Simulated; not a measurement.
The structure below was handed to an optimiser as a first guess. Cl2K2, start arrangement: zigzag chain, atoms in the order K-Cl-K-Cl.

```xyz
4

K     -0.7822     0.0000    -4.0833
Cl     0.7822     0.0000    -1.3611
K     -0.7822     0.0000     1.3611
Cl     0.7822     0.0000     4.0833
```
Charge 0, spin multiplicity 1.

Calculation: PBE0-D3(BJ)/def2-TZVP, restricted as run.

After 9 energy evaluations the energy has fallen by 67.4 kJ/mol and the network of the start is kept, and the end is a nearly linear chain K–Cl–K–Cl. The end point (symmetry unresolved): very flat minimum (lowest mode 9i cm⁻¹; its symmetry is not resolved).

Final geometry:
Distances (Å): K1–Cl2 2.737, Cl2–K3 3.001, K3–Cl4 2.755; angles (°): K1–Cl2–K3 178.3, Cl2–K3–Cl4 178.8.

Another start of this set ends 102.5 kJ/mol lower at this level (planar, 4 bonds (2 Cl with 2 neighbours, 2 K with 2 neighbours); D2h). Bonds are judged by distance (1.2 times the sum of covalent radii, 1.32 for bridging hydrogen, 1.5 where pieces are held stiffly; atoms across a flat four-ring of two O, N, S or halogen bridges, and doubly bridged s-block atoms, are not joined).

The first relaxation and Hessian took about 2.2 core-minutes (a rough figure).
